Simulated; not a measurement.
Ds I, 110 electrons, occupied as [Rn] 5f14 6d8.75 7s1 7p0.25 (fractional occupations, a model configuration).

Method: scalar-relativistic Kohn-Sham, revPBE, spin-unpolarised, spherical densities, finite nucleus; Fermi nuclear charge, rms radius 6.05 fm (estimated from 0.836 A^(1/3) + 0.57 fm); computed with a radial shooting solver on a logarithmic mesh with Libxc functionals.

Energy parts (eV):
| part | energy |
|---|---|
| total | -1215672.16 |
| kinetic | 1583929.43 |
| electron-nucleus | -3217565.30 |
| Hartree | 435926.02 |
| exchange-correlation | -17962.31 |

Orbitals (lengths in bohr, moments of r in powers of bohr; <r^-3> diverges for s and p1/2; r(max) is where P^2 peaks; r(90%) holds 90 % of the orbital's charge):
orbital  occ.  eigenvalue (eV)    r(max)  <r^-3>  r(90%)
1s          2        -182922.7  0.005536       -  0.0193
2s          2        -36900.23   0.03555       -  0.0674
2p          6        -28088.54   0.03265  106400  0.0700
3s          2        -9833.530    0.1026       -   0.164
3p          6        -7475.897    0.1106   27770   0.180
3d         10        -5986.749   0.09151    2505   0.171
4s          2        -2773.413    0.2274       -   0.339
4p          6        -2009.907    0.2531    7994   0.381
4d         10        -1442.913    0.2558   678.1   0.402
4f         14        -908.3979    0.2160   158.9   0.396
5s          2        -700.5421    0.4546       -   0.661
5p          6        -448.2141    0.5186    2244   0.767
5d         10        -243.9245    0.5714   166.6   0.884
6s          2        -118.9972    0.9108       -    1.37
5f         14         -56.6919    0.6394   27.24    1.14
6p          6         -53.6288     1.109   419.2    1.76
7s          1          -8.5375     2.208       -    3.87
6d       8.75          -6.4923     1.490   15.23    2.97
7p       0.25          -1.1886     3.661   15.48    8.36

The highest occupied level is 7p at -1.189 eV. Summed over all electrons, <r^2> = 85.15 bohr^2, which gives a Langevin (diamagnetic) susceptibility term of -67.4 x 10^-6 cm^3/mol. The density falls to 0.001 e/bohr^3 at r = 4.48 bohr.

Run time: the calculation behind this took 0.21 s of wall time on one thread (processor not recorded).
